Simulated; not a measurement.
Results of a calculation; reference values are marked as such.
How relativity changes the ionisation of neutral radium ([Rn] 7s2) to Ra+ ([Rn] 7s1). Spin-unpolarised spherical Kohn-Sham, PBE, point nucleus unless stated (finite: rms radius 5.7211 fm), a radial shooting solver on a logarithmic mesh with Libxc functionals. A level marked "c x" has the speed of light scaled by that factor.

level,E(Ra) (hartree),E(Ra+) (hartree),IE (eV),HOMO,<r> HOMO (bohr)
non-rel.,-23098.1747,-23097.9930,4.944,7s,5.225
scalar-rel.,-24974.3111,-24974.1110,5.446,7s,4.738
"scalar-rel., finite nucleus",-24962.9489,-24962.7489,5.442,7s,4.741
Dirac,-25050.2739,-25050.0739,5.442,7s1/2,4.744
"Dirac, finite nucleus",-25038.7220,-25038.5221,5.439,7s1/2,4.747
"Dirac, c x 5",-23160.7691,-23160.5869,4.958,7s1/2,5.209
"Dirac, c x 10",-23113.7341,-23113.5523,4.948,7s1/2,5.221
"Dirac, c x 100",-23098.3300,-23098.1483,4.944,7s1/2,5.225

NIST Atomic Spectra Database: 5.278 eV (measured). The relativistic part of the total energy of Ra is -1941 hartree (Dirac, finite nucleus), 8.4 % of the non-relativistic value. Spin polarisation and multiplet splitting of open shells are left out at every level.

Beside tabulated values, note that relativity, absent from the non-relativistic runs, is large for the heavy elements, and spin-unpolarised runs miss the spin-polarisation part of the exchange energy of open shells, and scalar-relativistic runs lack spin-orbit coupling.

Time and hardware: 16 timed runs behind this took 0.12 to 0.19 s of wall time each (median 0.17 s), on one thread (processor not recorded).
